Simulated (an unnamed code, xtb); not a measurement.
## Relative energy of two structures of CH5CdNS

We compare a, `C[S][Cd][NH2]`, a singlet, with b, a singlet given by its coordinates. Both are isolated molecules in the gas phase, relaxed with PBE0-D4/def2-SVP; the shapes shown needn't be the lowest conformers.

a (Å):

```yaml
atoms:
  - { symbol: C, position_ang: [-0.4266, 2.3984, 0.0319] }
  - { symbol: Cd, position_ang: [0.6457, -0.6873, -0.1670] }
  - { symbol: N, position_ang: [0.1279, -2.5840, 0.2326] }
  - { symbol: S, position_ang: [1.0911, 1.5725, -0.5674] }
  - { symbol: H, position_ang: [-1.3199, 2.0888, -0.5280] }
  - { symbol: H, position_ang: [-0.5941, 2.2365, 1.1058] }
  - { symbol: H, position_ang: [-0.2785, 3.4755, -0.1312] }
  - { symbol: H, position_ang: [0.7258, -3.0573, 0.9077] }
  - { symbol: H, position_ang: [0.0655, -3.1913, -0.5826] }
```

b (Å):

| atom | x (Å) | y (Å) | z (Å) |
| --- | --- | --- | --- |
| C | -0.3597 | 1.3412 | 0.9222 |
| Cd | 0.3063 | -1.2580 | -0.5599 |
| N | 0.6123 | 0.5698 | 0.1862 |
| S | -0.0520 | -3.3315 | -1.5750 |
| H | -1.3719 | 1.1847 | 0.5144 |
| H | -0.4210 | 1.1179 | 2.0081 |
| H | -0.1617 | 2.4267 | 0.8328 |
| H | -0.1119 | -2.8153 | -2.8235 |
| H | 1.5598 | 0.7646 | 0.4947 |

Close contacts (Å): C1–N3 1.44, Cd2–N3 2.00, Cd2–S4 2.34, C1–H5 1.10, C1–H6 1.11, C1–H7 1.11, N3–H9 1.02, S4–H8 1.35.

Energies in hartree; the thermal terms are from PBE0-D4/def2-SVP harmonic frequencies (ideal gas, rigid rotor, one conformer each, 298.15 K, 1 atm) and include the zero-point energy:

|  | a | b |
| --- | --- | --- |
| E, CCSD(T)/def2-SVP | −660.271204 | −660.269804 |
| E, MP2/def2-SVP | −660.225783 | −660.222855 |
| E, MP2/def2-TZVPP | −660.982607 | −660.972772 |
| zero-point energy | 0.063493 | 0.062092 |
| H(298 K) − E | 0.071753 | 0.070270 |
| G(298 K) − E | 0.030627 | 0.029493 |

Problem. Correct the CCSD(T) difference for the basis set by the MP2 change, then work out ΔE, ΔE₀, ΔH and ΔG for a → b in kJ/mol (1 Eh = 2625.50 kJ/mol) and the equilibrium ratio [b]/[a].

Solution. 1. Differences b − a: CCSD(T) +0.001400, MP2 in the small set +0.002928, MP2 in the large set +0.009835 Eh.
2. ΔE = +0.001400 + (+0.009835 − (+0.002928)) = +0.008307 Eh = +21.81 kJ/mol.
3. ΔE₀ = ΔE + ΔZPE = +0.008307 + (−0.001401) Eh = +18.13 kJ/mol.
4. ΔH = ΔE + (−0.001483) Eh = +17.92 kJ/mol.
5. ΔG = ΔE + (−0.001134) Eh = +18.83 kJ/mol, so ΔS = (ΔH − ΔG)/T = −3.1 J/(mol K).
6. kT = 0.9442 mEh, so K = [b]/[a] = exp(−ΔG/kT) = exp(−7.60) ≈ 5.0 × 10^−4.

The sums favour a, but ΔE leans on the basis-set step (CCSD(T) alone has the other sign or is under 1 kcal/mol), so the order isn't settled. An error of 4 kJ/mol in ΔG would change K by a factor of 5. The basis-set step is large, which makes the value less sure. HF/def2-SVP found them nearly level. Mirror images and further conformers aren't counted.

Other levels gave ΔE = +7.4 (PBE0-D4/def2-SVP); −1.7 (HF/def2-SVP); +7.7 (MP2/def2-SVP); +3.7 (CCSD(T)/def2-SVP) kJ/mol. The correlated steps freeze 7 core orbitals. Atoms past krypton carry core potentials in the def2 sets, without spin–orbit terms. Programs: unnamed code.

The unnamed code was a development build.
